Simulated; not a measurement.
## Nudged elastic band run: ClGaH3O

The input (input.yaml):

```yaml
crystal:
  periodic: [false, false, false]
  atoms:
    - { symbol: Ga, position_ang: [0.221491, 0.013, 1.151022] }
    - { symbol: Cl, position_ang: [1.754175, -1.415084, 1.67957] }
    - { symbol: H, position_ang: [0.357459, 0.983206, -0.048297] }
    - { symbol: H, position_ang: [-1.329753, -0.816781, 1.27117] }
    - { symbol: O, position_ang: [-0.792524, 0.530707, 2.613706] }
    - { symbol: H, position_ang: [-0.725249, -0.096147, 3.349931] }
magnetization:
  spin_polarized: true
  initial_magnetization: 1
basis:
  gaussian: { orbitals: def2-SVP }
hamiltonian:
  xc: pbe0
  dispersion: d4
neb:
  order_check: false
  images: 7
  f_tol: 0.05
  max_iterations: 46
  final_atoms:
    - { symbol: Ga, position_ang: [0.15551348, -0.08509336, 1.1005782] }
    - { symbol: Cl, position_ang: [1.78342643, -1.3709569, 1.70459442] }
    - { symbol: H, position_ang: [-0.05791384, 0.37308001, -0.36261413] }
    - { symbol: H, position_ang: [0.02868796, 1.1922101, 2.3085279] }
    - { symbol: O, position_ang: [-1.32292318, -0.25640581, 2.20522677] }
    - { symbol: H, position_ang: [-1.10119186, -0.65393303, 3.06078884] }
  initial_path:
    images:
      - { positions_ang: [[0.221491, 0.013, 1.151022], [1.754175, -1.415084, 1.67957], [0.357459, 0.983206, -0.048297], [-1.329753, -0.816781, 1.27117], [-0.792524, 0.530707, 2.613706], [-0.725249, -0.096147, 3.349931]] }
      - { positions_ang: [[0.13984576, -0.0462255, 0.86202311], [1.28986176, -1.02544887, 1.87412192], [0.50498554, 0.86501851, -0.2634878], [-1.28706816, -0.91005766, 0.78995102], [-0.6197807, 0.50360397, 3.04205323], [-0.5422452, -0.18798946, 3.71244053]] }
      - { positions_ang: [[0.05820053, -0.10545099, 0.57302423], [0.82554851, -0.63581374, 2.06867385], [0.65251208, 0.74683102, -0.47867861], [-1.24438332, -1.00333432, 0.30873203], [-0.44703741, 0.47650095, 3.47040045], [-0.3592414, -0.27983191, 4.07495005]] }
      - { positions_ang: [[-0.02344471, -0.16467649, 0.28402534], [0.36123527, -0.24617861, 2.26322577], [0.80003862, 0.62864353, -0.69386941], [-1.20169847, -1.09661098, -0.17248695], [-0.27429411, 0.44939792, 3.89874768], [-0.1762376, -0.37167437, 4.43745958]] }
      - { positions_ang: [[-0.10508994, -0.22390198, -0.00497355], [-0.10307797, 0.14345652, 2.45777769], [0.94756516, 0.51045604, -0.90906022], [-1.15901363, -1.18988764, -0.65370594], [-0.10155081, 0.42229489, 4.3270949], [0.0067662, -0.46351682, 4.79996911]] }
      - { positions_ang: [[-0.03993909, -0.18919983, 0.27141439], [0.36854813, -0.23514684, 2.26948188], [0.69619541, 0.47611203, -0.7724487], [-0.86208823, -0.59436321, 0.08685252], [-0.4068939, 0.25261972, 3.79662787], [-0.27022332, -0.51112087, 4.36517404]] }
      - { positions_ang: [[0.02521177, -0.15449767, 0.54780233], [0.84017423, -0.61375019, 2.08118606], [0.44482566, 0.44176802, -0.63583718], [-0.56516283, 0.00116123, 0.82741098], [-0.712237, 0.08294454, 3.26616084], [-0.54721283, -0.55872493, 3.93037897]] }
      - { positions_ang: [[0.09036262, -0.11979552, 0.82419026], [1.31180033, -0.99235355, 1.89289024], [0.19345591, 0.40742401, -0.49922566], [-0.26823743, 0.59668566, 1.56796944], [-1.01758009, -0.08673063, 2.7356938], [-0.82420235, -0.60632898, 3.4955839]] }
      - { positions_ang: [[0.15551348, -0.08509336, 1.1005782], [1.78342643, -1.3709569, 1.70459442], [-0.05791384, 0.37308001, -0.36261413], [0.02868796, 1.1922101, 2.3085279], [-1.32292318, -0.25640581, 2.20522677], [-1.10119186, -0.65393303, 3.06078884]] }
```

Command:

```bash
$ dft run input.yaml --threads 2 --pin off --max-ram 3072MiB --backend cpu --events-out ev --progress --plain --runs-dir out
```

Output, in part (warnings, iteration lines):

```
NEB end point (image 0): max|allowed force component| = 1.995e-2 eV/Å (the criterion of neb.relax_end_points is 1.000e-2)
NEB end point (image 8): max|allowed force component| = 1.617e-2 eV/Å (the criterion of neb.relax_end_points is 1.000e-2)
NEB iter   1: max|band force component| = 1.359e2 eV/Å  barrier→ = 35.8828 eV  barrier← = 35.8828 eV  Δτ_max = 0.2000 Å  (423 SCF iters)
NEB iter   2: max|band force component| = 8.353e1 eV/Å  barrier→ = 23.0173 eV  barrier← = 23.0173 eV  Δτ_max = 0.1999 Å  (296 SCF iters)
NEB iter   3: max|band force component| = 4.147e1 eV/Å  barrier→ = 10.5591 eV  barrier← = 10.5592 eV  Δτ_max = 0.1978 Å  (313 SCF iters)
NEB iter   4: max|band force component| = 1.975e1 eV/Å  barrier→ = 5.2542 eV  barrier← = 5.2542 eV  Δτ_max = 0.2000 Å  (348 SCF iters)
NEB iter   5: max|band force component| = 1.006e1 eV/Å  barrier→ = 2.7836 eV  barrier← = 2.7837 eV  Δτ_max = 0.1968 Å  (328 SCF iters)
NEB iter   6: max|band force component| = 4.231e0 eV/Å  barrier→ = 1.6569 eV  barrier← = 1.6569 eV  Δτ_max = 0.2000 Å  (392 SCF iters)
NEB iter   7: max|band force component| = 1.727e0 eV/Å  barrier→ = 1.3905 eV  barrier← = 1.3905 eV  Δτ_max = 0.2000 Å  (455 SCF iters)
NEB iter   8: max|band force component| = 6.285e-1 eV/Å  barrier→ = 1.2837 eV  barrier← = 1.2837 eV  Δτ_max = 0.1988 Å  (491 SCF iters)
NEB iter   9: max|band force component| = 9.174e-1 eV/Å  barrier→ = 1.2718 eV  barrier← = 1.2718 eV  Δτ_max = 0.1021 Å  (493 SCF iters)
NEB iter  10: max|band force component| = 6.795e-1 eV/Å  barrier→ = 1.2854 eV  barrier← = 1.2854 eV  Δτ_max = 0.1025 Å  (488 SCF iters)
NEB iter  11: max|band force component| = 1.142e0 eV/Å  barrier→ = 1.2944 eV  barrier← = 1.2944 eV  Δτ_max = 0.0511 Å  (536 SCF iters)
NEB iter  12: max|band force component| = 7.193e-1 eV/Å  barrier→ = 1.3194 eV  barrier← = 1.3194 eV  Δτ_max = 0.1000 Å  (439 SCF iters)
NEB iter  13: max|band force component| = 7.413e-1 eV/Å  barrier→ = 1.3520 eV  barrier← = 1.3521 eV  Δτ_max = 0.2000 Å  (496 SCF iters)
NEB iter  14: max|band force component| = 4.744e-1 eV/Å  barrier→ = 1.3497 eV  barrier← = 1.3497 eV  CI = image 4  Δτ_max = 0.2000 Å  (449 SCF iters)
NEB iter  15: max|band force component| = 2.339e0 eV/Å  barrier→ = 1.3198 eV  barrier← = 1.3198 eV  CI = image 4  Δτ_max = 0.1008 Å  (470 SCF iters)
NEB iter  16: max|band force component| = 6.929e-1 eV/Å  barrier→ = 1.3114 eV  barrier← = 1.3114 eV  CI = image 4  Δτ_max = 0.1739 Å  (441 SCF iters)
NEB iter  17: max|band force component| = 3.613e-1 eV/Å  barrier→ = 1.2418 eV  barrier← = 1.2418 eV  CI = image 4  Δτ_max = 0.1995 Å  (427 SCF iters)
NEB iter  18: max|band force component| = 2.900e-1 eV/Å  barrier→ = 1.2623 eV  barrier← = 1.2623 eV  CI = image 4  Δτ_max = 0.1992 Å  (371 SCF iters)
NEB iter  19: max|band force component| = 3.464e-1 eV/Å  barrier→ = 1.2184 eV  barrier← = 1.2184 eV  CI = image 5  Δτ_max = 0.2000 Å  (424 SCF iters)
NEB iter  20: max|band force component| = 8.337e-1 eV/Å  barrier→ = 1.2590 eV  barrier← = 1.2590 eV  CI = image 5  Δτ_max = 0.1004 Å  (456 SCF iters)
NEB iter  21: max|band force component| = 1.184e0 eV/Å  barrier→ = 1.2594 eV  barrier← = 1.2594 eV  CI = image 4  Δτ_max = 0.2000 Å  (465 SCF iters)
NEB iter  22: max|band force component| = 7.623e-1 eV/Å  barrier→ = 1.2417 eV  barrier← = 1.2417 eV  CI = image 4  Δτ_max = 0.2000 Å  (402 SCF iters)
NEB iter  23: max|band force component| = 3.543e-1 eV/Å  barrier→ = 1.2293 eV  barrier← = 1.2293 eV  CI = image 4  Δτ_max = 0.2000 Å  (450 SCF iters)
NEB iter  24: max|band force component| = 3.016e-1 eV/Å  barrier→ = 1.2342 eV  barrier← = 1.2342 eV  CI = image 4  Δτ_max = 0.2000 Å  (390 SCF iters)
NEB iter  25: max|band force component| = 4.720e-1 eV/Å  barrier→ = 1.3084 eV  barrier← = 1.3084 eV  CI = image 4  Δτ_max = 0.1004 Å  (454 SCF iters)
NEB iter  26: max|band force component| = 4.248e-1 eV/Å  barrier→ = 1.2837 eV  barrier← = 1.2837 eV  CI = image 4  Δτ_max = 0.1002 Å  (403 SCF iters)
NEB iter  27: max|band force component| = 4.448e-1 eV/Å  barrier→ = 1.2629 eV  barrier← = 1.2629 eV  CI = image 4  Δτ_max = 0.1008 Å  (463 SCF iters)
NEB iter  28: max|band force component| = 4.588e-1 eV/Å  barrier→ = 1.2546 eV  barrier← = 1.2546 eV  CI = image 4  Δτ_max = 0.2000 Å  (457 SCF iters)
NEB iter  29: max|band force component| = 1.444e0 eV/Å  barrier→ = 1.1627 eV  barrier← = 1.1627 eV  CI = image 4  Δτ_max = 0.1012 Å  (454 SCF iters)
NEB iter  30: max|band force component| = 3.948e-1 eV/Å  barrier→ = 1.1712 eV  barrier← = 1.1712 eV  CI = image 4  Δτ_max = 0.2000 Å  (470 SCF iters)
NEB iter  31: max|band force component| = 5.234e-1 eV/Å  barrier→ = 1.2140 eV  barrier← = 1.2140 eV  CI = image 5  Δτ_max = 0.1974 Å  (462 SCF iters)
NEB iter  32: max|band force component| = 3.972e-1 eV/Å  barrier→ = 1.3662 eV  barrier← = 1.3663 eV  CI = image 5  Δτ_max = 0.2000 Å  (478 SCF iters)
NEB iter  33: max|band force component| = 4.860e-1 eV/Å  barrier→ = 1.3257 eV  barrier← = 1.3257 eV  CI = image 5  Δτ_max = 0.1018 Å  (483 SCF iters)
NEB iter  34: max|band force component| = 6.502e-1 eV/Å  barrier→ = 1.2481 eV  barrier← = 1.2481 eV  CI = image 5  Δτ_max = 0.0501 Å  (474 SCF iters)
NEB iter  35: max|band force component| = 6.336e-1 eV/Å  barrier→ = 1.2083 eV  barrier← = 1.2083 eV  CI = image 5  Δτ_max = 0.1002 Å  (467 SCF iters)
NEB iter  36: max|band force component| = 5.371e-1 eV/Å  barrier→ = 1.1744 eV  barrier← = 1.1745 eV  CI = image 3  Δτ_max = 0.2000 Å  (441 SCF iters)
NEB iter  37: max|band force component| = 4.861e-1 eV/Å  barrier→ = 1.1560 eV  barrier← = 1.1560 eV  CI = image 3  Δτ_max = 0.1996 Å  (447 SCF iters)
NEB iter  38: max|band force component| = 5.789e-1 eV/Å  barrier→ = 1.1546 eV  barrier← = 1.1546 eV  CI = image 3  Δτ_max = 0.1971 Å  (435 SCF iters)
NEB iter  39: max|band force component| = 3.241e0 eV/Å  barrier→ = 1.1591 eV  barrier← = 1.1591 eV  CI = image 2  Δτ_max = 0.2000 Å  (432 SCF iters)
NEB iter  40: max|band force component| = 1.890e0 eV/Å  barrier→ = 1.1845 eV  barrier← = 1.1845 eV  CI = image 3  Δτ_max = 0.1974 Å  (469 SCF iters)
NEB iter  41: max|band force component| = 9.193e-1 eV/Å  barrier→ = 1.1546 eV  barrier← = 1.1546 eV  CI = image 3  Δτ_max = 0.2000 Å  (386 SCF iters)
NEB iter  42: max|band force component| = 2.075e0 eV/Å  barrier→ = 1.1547 eV  barrier← = 1.1547 eV  CI = image 3  Δτ_max = 0.1048 Å  (455 SCF iters)
NEB iter  43: max|band force component| = 1.330e0 eV/Å  barrier→ = 1.1547 eV  barrier← = 1.1547 eV  CI = image 3  Δτ_max = 0.1025 Å  (453 SCF iters)
NEB iter  44: max|band force component| = 9.737e-1 eV/Å  barrier→ = 1.1546 eV  barrier← = 1.1546 eV  CI = image 3  Δτ_max = 0.1034 Å  (413 SCF iters)
NEB iter  45: max|band force component| = 3.911e0 eV/Å  barrier→ = 1.1546 eV  barrier← = 1.1546 eV  CI = image 7  Δτ_max = 0.2000 Å  (460 SCF iters)
NEB iter  46: max|band force component| = 1.820e0 eV/Å  barrier→ = 1.1778 eV  barrier← = 1.1778 eV  CI = image 3  Δτ_max = 0.1536 Å  (444 SCF iters)
Error: NEB band did not converge after 46 iterations: max|band force component| = 1.82e0 eV/Å (threshold 5.0e-2); raise `neb.max_iterations` in a new run, which can start from the last band evaluated (`neb.initial_path`, with `crystal.atoms` and `neb.final_atoms` set to its first and last images), …
```

The run ended unconverged. The band didn't meet its force threshold, so its energies are provisional: the largest band force was still 1.82 eV/Å, and over the last iterations the top moved between 1.15 and 1.18 eV. Neighbouring images lie up to 2.8 Å apart, so the band is torn or far too coarse.

Final band:

```csv
image,path coordinate (Å),energy (kJ/mol)
0,0.00,0.0
1,1.25,57.3
2,2.49,107.3
3,3.74,113.6
4,6.46,40.0
5,9.28,93.8
6,12.09,1.3
7,14.91,111.4
8,17.66,0.0
```

Run time: 20 min on 2 threads of Arm Neoverse V2 (shared host), peak memory 0.34 GiB.
